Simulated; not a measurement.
A set of 12 reactions (ligand exchange), with CCSD(T)/CBS values in kJ/mol:

```json
{"reaction": "`[CH3][GeH]([SiH3])[SH]` + `C[CH2][AlH][OH]` → `C[CH2][AlH][O][SiH3]` + `[CH3][GeH2][SH]`", "ΔE": "-90.8"}
{"reaction": "`CN[Si](F)(F)OC` + CH₃SH → `CO[Si](F)(F)SC` + CH₃NH₂", "ΔE": "15.6"}
{"reaction": "`C=C[SiH](F)F` + `N[SiH2]F` → `C=C[SiH](F)N[SiH2]F` + H–F", "ΔE": "73.5"}
{"reaction": "`C[SiH2]OB(O)O` + HBr → `OB(O)Br` + `C[SiH2]O`", "ΔE": "56.0"}
{"reaction": "`O=C=[N][InH][Cl]` + `C[SeH]` → `C[Se][InH][Cl]` + `N=C=O`", "ΔE": "-48.0"}
{"reaction": "`[CH3][GeH]([SH])[Cl]` + HI → `[CH3][GeH]([Cl])[I]` + H₂S", "ΔE": "-37.9"}
{"reaction": "`B[SiH2]/C=C/O` + `N=CO` → `BOC=N` + `O/C=C/[SiH3]`", "ΔE": "-146.4"}
{"reaction": "`C[SiH2]OB(O)O` + NH₃ → `NB(O)O` + `C[SiH2]O`", "ΔE": "44.7"}
{"reaction": "`[SiH3]N1[SiH2]P1` + `[OH][Sn][O][SiH3]` → `[SiH3][O][Sn][O][SiH3]` + `N1[SiH2]P1`", "ΔE": "-31.1"}
{"reaction": "`BBCC` + CH₃SH → `CCBSC` + BH₃", "ΔE": "-106.2"}
{"reaction": "`B[SiH](O)[SiH3]` + CH₃OH → `B[SiH](O)OC` + SiH₄", "ΔE": "-110.4"}
{"reaction": "`C[SiH2][CH2][GeH3]` + HBr → `[GeH3][Br]` + `C[SiH2]C`", "ΔE": "-84.0"}
```

Program: an electronic-structure code. Geometries: PBE0-D4/def2-TZVP. ΔE: electronic, gas phase. CCSD(T)/CBS adds triple-zeta CCSD(T) − MP2 to the extrapolated MP2 energy (def2 sets, frozen cores). This one scheme is used for every species. Double bonds are as drawn, so ΔE can hold a change between cis and trans. DFT in def2-TZVPP. B3LYP here is the variant with VWN-RPA as its local correlation; programs differ in this. def2 core potentials past Kr. For Br, Ge, I, In, Se, Sn outer-core shells are correlated without core-valence functions, which leaves a few kJ/mol of doubt a bond. Scalar relativity is left out up to krypton. One conformer a species, not always the lowest.

Q: Give the mean, mean absolute and largest difference (level minus CCSD(T)/CBS, kJ/mol) for: B3LYP-D4, PBE, r2SCAN, B3LYP, HF/def2-TZVPP, MP2/def2-TZVPP, SCS-MP2/def2-TZVPP, CCSD(T)/def2-TZVPP, HF/def2-QZVPP, MP2/def2-QZVPP, SCS-MP2/def2-QZVPP, HF/CBS(def2), MP2/CBS(def2), CCSD/CBS(def2). (Estimate.)

A: Computed: 
| level | mean | mean absolute | largest |
| --- | --- | --- | --- |
| B3LYP-D4 | -0.3 | 3.4 | -8.6 |
| PBE | 6.2 | 14.1 | 39.7 |
| r2SCAN | 3.1 | 7.1 | 25.9 |
| B3LYP | 0.2 | 6.6 | 18.5 |
| HF/def2-TZVPP | -7.9 | 21.5 | -79.1 |
| MP2/def2-TZVPP | -1.2 | 4.1 | -11.5 |
| SCS-MP2/def2-TZVPP | -2.2 | 5.6 | -14.2 |
| CCSD(T)/def2-TZVPP | 1.3 | 2.6 | 6.3 |
| HF/def2-QZVPP | -7.9 | 22.6 | -80.3 |
| MP2/def2-QZVPP | -2.0 | 4.3 | 10.6 |
| SCS-MP2/def2-QZVPP | -2.9 | 5.0 | -12.8 |
| HF/CBS(def2) | -8.0 | 22.7 | -80.4 |
| MP2/CBS(def2) | -2.5 | 5.0 | 11.7 |
| CCSD/CBS(def2) | -0.7 | 3.4 | -11.8 |

The largest T1 diagnostic in the set is 0.018, for `N=C=O` (customary mark 0.02).

CCSD(T)/CBS is a level of theory with its own doubt, and the functionals carry their triple-zeta basis error, so these figures describe this set and don't rank the functionals.

Wall-clock times of runs on species here (2 to 14 atoms): PBE0-D4/def2-TZVPP single point (44 runs), 0.15 to 8 s each on 2 to 4 threads, plus one NVIDIA H100 GPU for 6 of the runs; CCSD(T)/def2-QZVPP single point (14 runs), 0.75 s to 9.2 min each on 2 to 4 threads, plus one NVIDIA H100 GPU for 3 of the runs; PBE0-D4/def2-TZVP relaxation (44 runs), 0.6 s to 3.1 min each on 2 to 4 threads, plus one NVIDIA H100 GPU for 7 of the runs; PBE0-D4/def2-TZVP vibrational analysis (35 runs), 1.2 s to 3.5 min each on 2 to 4 threads, plus one NVIDIA H100 GPU for 2 of the runs. They ran on various AMD EPYC, Arm Neoverse and Intel Xeon processors (where recorded). Some hosts and some GPUs were shared, so the times are rough. The program was a development build.
